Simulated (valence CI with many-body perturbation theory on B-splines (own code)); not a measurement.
# Forbidden lines of Db XXXIII

Computed by valence CI with perturbative core correlation (CI+MBPT): five valence electrons over a frozen Dirac-Fock core [Xe] 4f14, a basis of 7 s, 7 p, 8 d, 6 f, 4 g, 1 h functions for each j, with the one-electron correlation potential Σ1 (screened to all orders), the two-electron term Σ2, the three-electron term Σ3, Breit, model QED; selected single and double excitations, second order for the rest (own B-spline code, finite nucleus).

No measured spectrum was set against this ion. As an estimate, large intervals hold to a few tenths of a per cent, small ones and those within an open d or f shell to about a per cent. Only levels of the ground parity were solved; by the run's estimate the other parity begins above the list, which can be wrong where configurations are misplaced.

Lines 1 to 50 of 120 in falling wavelength, among levels below 109.88 eV, chosen from the decays that carry over 1 % of a level's rate. Wavelengths and rates use the calculated energies. Electric multipoles are in the length gauge, E1 and E2 with the static RPA response of the core. S is in atomic units (e²a₀⁴ for E2 and M2, e²a₀⁶ for E3), for M1 in squared Bohr magnetons. Weak lines are less certain than strong ones. Lines between different terms over intervals too small for the method are left out, as are lines whose strength nearly cancels.

Levels are named by their leading jj configuration (3d3/2^4 stands for four electrons in 3d with j = 3/2), which in mixed levels can hold well under half, so a name can repeat and another be missing. Letters in brackets count levels of one name in rising energy.

```
λ vac (Å)                        Upper                        Lower  Type   A (s⁻¹)  S (a.u.)
    14650     (5d3/2^3 5d5/2^2) J=11/2  (5d3/2^3 5d5/2^2) J=7/2 [a]    E2  4.86e-07  3.52e-03
    10180      (5d3/2^3 5d5/2^2) J=9/2     (5d3/2^3 5d5/2^2) J=11/2    M1  6.98e+00  2.73e+00
     6008      (5d3/2^3 5d5/2^2) J=9/2  (5d3/2^3 5d5/2^2) J=7/2 [a]    M1  4.02e+01  3.23e+00
     4816  (5d3/2^3 5d5/2^2) J=5/2 [b]  (5d3/2^3 5d5/2^2) J=3/2 [a]    M1  5.86e+01  1.46e+00
     3446      (5d3/2^3 5d5/2^2) J=1/2  (5d3/2^3 5d5/2^2) J=3/2 [a]    M1  4.66e+02  1.41e+00
     2951  (5d3/2^3 5d5/2^2) J=7/2 [b]  (5d3/2^3 5d5/2^2) J=7/2 [a]    M1  6.65e+01  5.07e-01
     2024  (5d3/2^3 5d5/2^2) J=3/2 [b]  (5d3/2^3 5d5/2^2) J=5/2 [b]    M1  1.87e+02  2.30e-01
     1959  (5d3/2^3 5d5/2^2) J=5/2 [b]  (5d3/2^3 5d5/2^2) J=5/2 [a]    M1  8.38e+02  1.40e+00
     1529  (5d3/2^2 5d5/2^3) J=3/2 [c]  (5d3/2^2 5d5/2^3) J=5/2 [c]    M1  1.04e+03  5.53e-01
     1425  (5d3/2^3 5d5/2^2) J=3/2 [b]  (5d3/2^3 5d5/2^2) J=3/2 [a]    M1  5.71e+02  2.45e-01
     1021  (5d3/2^2 5d5/2^3) J=5/2 [d]  (5d3/2^2 5d5/2^3) J=5/2 [b]    M1  1.77e+03  4.20e-01
    995.7  (5d3/2^3 5d5/2^2) J=3/2 [b]  (5d3/2^3 5d5/2^2) J=5/2 [a]    M1  4.31e+02  6.31e-02
    833.4  (5d3/2^2 5d5/2^3) J=5/2 [d]  (5d3/2^2 5d5/2^3) J=7/2 [a]    M1  1.77e+03  2.28e-01
    734.5  (5d3/2^2 5d5/2^3) J=1/2 [a]  (5d3/2^3 5d5/2^2) J=3/2 [b]    M1  1.52e+04  4.46e-01
    703.7  (5d3/2^2 5d5/2^3) J=3/2 [a]  (5d3/2^3 5d5/2^2) J=3/2 [b]    M1  7.66e+03  3.96e-01
    696.0  (5d3/2^2 5d5/2^3) J=5/2 [b]  (5d3/2^3 5d5/2^2) J=3/2 [b]    M1  8.46e+03  6.34e-01
    641.0       (5d3/2 5d5/2^4) J=11/2  (5d3/2^2 5d5/2^3) J=9/2 [c]    M1  3.10e+03  3.63e-01
    605.5  (5d3/2^2 5d5/2^3) J=5/2 [c]  (5d3/2^3 5d5/2^2) J=3/2 [b]    M1  4.59e+04  2.27e+00
    592.7  (5d3/2^2 5d5/2^3) J=9/2 [a]  (5d3/2^3 5d5/2^2) J=7/2 [b]    M1  1.84e+04  1.42e+00
    584.7  (5d3/2^2 5d5/2^3) J=7/2 [a]  (5d3/2^3 5d5/2^2) J=5/2 [b]    M1  3.18e+04  1.89e+00
    584.3  (5d3/2^2 5d5/2^3) J=5/2 [a]  (5d3/2^3 5d5/2^2) J=3/2 [a]    M1  8.56e+03  3.80e-01
    572.6  (5d3/2^2 5d5/2^3) J=5/2 [a]  (5d3/2^3 5d5/2^2) J=7/2 [a]    M1  2.17e+04  9.08e-01
    569.1    (5d3/2 5d5/2^4) J=3/2 [a]  (5d3/2^2 5d5/2^3) J=1/2 [b]    M1  8.08e+03  2.21e-01
    564.9  (5d3/2^3 5d5/2^2) J=5/2 [a]        (5d3/2^4 5d5/2) J=5/2    M1  1.75e+05  7.00e+00
    564.1  (5d3/2^2 5d5/2^3) J=1/2 [a]      (5d3/2^3 5d5/2^2) J=1/2    M1  6.65e+04  8.84e-01
    559.8  (5d3/2^2 5d5/2^3) J=7/2 [a]      (5d3/2^3 5d5/2^2) J=9/2    M1  4.46e+04  2.32e+00
    557.4  (5d3/2^2 5d5/2^3) J=1/2 [b]  (5d3/2^3 5d5/2^2) J=3/2 [b]    M1  5.75e+03  7.39e-02
    546.0     (5d3/2^2 5d5/2^3) J=11/2      (5d3/2^3 5d5/2^2) J=9/2    M1  1.97e+04  1.43e+00
    545.7  (5d3/2^2 5d5/2^3) J=3/2 [a]      (5d3/2^3 5d5/2^2) J=1/2    M1  1.66e+04  4.00e-01
    545.1  (5d3/2^2 5d5/2^3) J=5/2 [b]  (5d3/2^3 5d5/2^2) J=7/2 [b]    M1  2.08e+04  7.49e-01
    540.8    (5d3/2 5d5/2^4) J=7/2 [a]  (5d3/2^2 5d5/2^3) J=5/2 [c]    M1  3.36e+04  1.58e+00
    537.7  (5d3/2^2 5d5/2^3) J=9/2 [a]      (5d3/2^3 5d5/2^2) J=9/2    M1  1.68e+03  9.71e-02
    536.6    (5d3/2 5d5/2^4) J=5/2 [a]  (5d3/2^2 5d5/2^3) J=3/2 [a]    M1  3.91e+04  1.34e+00
    534.1        (5d3/2 5d5/2^4) J=9/2  (5d3/2^2 5d5/2^3) J=7/2 [c]    M1  2.63e+04  1.49e+00
    526.4    (5d3/2 5d5/2^4) J=3/2 [a]  (5d3/2^2 5d5/2^3) J=5/2 [c]    M1  3.56e+04  7.71e-01
    522.9    (5d3/2 5d5/2^4) J=7/2 [a]  (5d3/2^2 5d5/2^3) J=9/2 [b]    M1  2.99e+04  1.27e+00
    522.2  (5d3/2^2 5d5/2^3) J=3/2 [a]  (5d3/2^3 5d5/2^2) J=5/2 [b]    M1  5.83e+04  1.23e+00
    518.2     (5d3/2^2 5d5/2^3) J=11/2     (5d3/2^3 5d5/2^2) J=11/2    M1  1.15e+05  7.11e+00
    517.9  (5d3/2^2 5d5/2^3) J=5/2 [b]  (5d3/2^3 5d5/2^2) J=5/2 [b]    M1  6.76e+04  2.09e+00
    512.1  (5d3/2^2 5d5/2^3) J=7/2 [a]  (5d3/2^3 5d5/2^2) J=7/2 [a]    M1  7.25e+04  2.89e+00
    510.8  (5d3/2^2 5d5/2^3) J=9/2 [a]     (5d3/2^3 5d5/2^2) J=11/2    M1  4.44e+04  2.19e+00
    504.1       (5d3/2 5d5/2^4) J=11/2  (5d3/2^2 5d5/2^3) J=9/2 [b]    M1  2.66e+04  1.52e+00
    503.5  (5d3/2^2 5d5/2^3) J=9/2 [b]  (5d3/2^3 5d5/2^2) J=7/2 [b]    M1  1.98e+04  9.35e-01
    496.5  (5d3/2^2 5d5/2^3) J=5/2 [a]  (5d3/2^3 5d5/2^2) J=5/2 [a]    M1  3.19e+05  8.67e+00
    494.0  (5d3/2^2 5d5/2^3) J=7/2 [b]  (5d3/2^3 5d5/2^2) J=7/2 [b]    M1  2.29e+04  8.18e-01
    493.6  (5d3/2^2 5d5/2^3) J=9/2 [a]  (5d3/2^3 5d5/2^2) J=7/2 [a]    M1  6.95e+04  3.10e+00
    490.7  (5d3/2^3 5d5/2^2) J=7/2 [a]        (5d3/2^4 5d5/2) J=5/2    M1  8.26e+04  2.90e+00
    488.0  (5d3/2^2 5d5/2^3) J=5/2 [c]  (5d3/2^3 5d5/2^2) J=7/2 [b]    M1  6.65e+04  1.72e+00
    484.7  (5d3/2^2 5d5/2^3) J=1/2 [a]  (5d3/2^3 5d5/2^2) J=3/2 [a]    M1  1.68e+05  1.42e+00
    484.5    (5d3/2 5d5/2^4) J=7/2 [a]  (5d3/2^2 5d5/2^3) J=5/2 [b]    M1  5.83e+04  1.97e+00
```

The calculation behind this took 5.4 min (wall time) on one thread of Arm Neoverse V1. The host was shared with other jobs, which can slow a run.
